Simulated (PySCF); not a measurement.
One formula, C4H11BO2, several structures.

PySCF, B3LYP/def2-SVPD, density fitting, gas phase; each molecule at its own PBE0-D3(BJ)/def2-SVP geometry, one conformer. Singlet excitations by full TDDFT with frozen cores, triplets by Tamm–Dancoff TDDFT and ionisation energies by ΔSCF, from the lowest of the holes tried. 

Torsions of the conformers computed, which needn't be the lowest (atom-mapped SMILES):
- `[CH3:1][CH2:2][O:3][BH:4][O:5][CH2:6][CH3:7]`: C1–C2–O3–B4 -104°, C2–O3–B4–O5 177°, O3–B4–O5–C6 1°, B4–O5–C6–C7 84°
- `[CH3:1][CH2:2][CH2:3][O:4][B:5]([CH3:6])[OH:7]`: C1–C2–C3–O4 176°, C2–C3–O4–B5 173°, C3–O4–B5–C6 -1°, H–O7–B5–O4 1°
- `[CH3:1][CH2:2][CH2:3][O:4][BH:5][O:6][CH3:7]`: C1–C2–C3–O4 -174°, C2–C3–O4–B5 -98°, C3–O4–B5–O6 177°, O4–B5–O6–C7 -1°
- `[CH3:1][O:2][BH:3][CH2:4][CH2:5][O:6][CH3:7]`: C1–O2–B3–C4 179°, O2–B3–C4–C5 -1°, B3–C4–C5–O6 -179°, C4–C5–O6–C7 180°
- `[CH3:1][CH2:2][C@H:3]([CH3:4])[B:5]([OH:6])[OH:7]`: C1–C2–C3–C4 -178°, C2–C3–B5–O6 -129°, H–O6–B5–C3 2°, H–O7–B5–C3 179°

The conformers of `CCCCB(O)O` and `O[BH2-][O+]1CCCC1` aren't listed.

Reference: `CCCCB(O)O`, with HOMO energy -8.29 eV, LUMO energy -0.63 eV, lowest singlet excitation 6.98 eV, lowest triplet excitation 6.86 eV, mean polarisability 73.9 au and vertical ionisation energy 10.40 eV.

Changes against it:

```
         molecule  Δ electronic energy (kcal/mol)  Δ HOMO energy (eV)  Δ LUMO energy (eV)  Δ lowest singlet excitation (eV)  Δ lowest triplet excitation (eV)  Δ mean polarisability (au)  Δ vertical ionisation energy (eV)
          CCCOBOC                           +26.1               +0.34               +1.01                             +0.51                             -0.10                        +0.4                              -0.35
          COBCCOC                           +65.7               +1.26               +0.46                             -0.85                             -0.78                        +2.3                              -0.94
O[BH2-][O+]1CCCC1                           +67.0               +1.00               +0.67                             -0.42                             -0.41                        -1.3                              -0.62
  CC[C@H](C)B(O)O                            -1.0               +0.20               +0.40                             +0.02                             +0.03                        -1.5                              -0.14
```

Rows whose labels were lost:

| row | Δ electronic energy (kcal/mol) | Δ HOMO energy (eV) | Δ LUMO energy (eV) | Δ lowest singlet excitation (eV) | Δ lowest triplet excitation (eV) | Δ mean polarisability (au) | Δ vertical ionisation energy (eV) |
| --- | --- | --- | --- | --- | --- | --- | --- |
| P | +3.8 | +0.14 | +0.63 | +0.23 | +0.24 | -0.6 | +0.01 |
| Q | +22.9 | +0.29 | +0.99 | +0.55 | -0.06 | 0.0 | -0.29 |

Which row belongs to which of `CCOBOCC` and `CCCOB(C)O`?

P = `CCCOB(C)O` and Q = `CCOBOCC`. P and Q are told apart most clearly by the electronic energy (+3.8 against +22.9 kcal/mol); Q comes close to the labelled row of `CCCOBOC` in every column.

Run times: 7 timed runs behind this (TDDFT B3LYP/def2-SVPD; inputs of 18 atoms) took 2.2 to 9 min of wall time each (median 3.9 min), on one thread of various Arm Neoverse processors. The hosts were shared, so the times are rough.
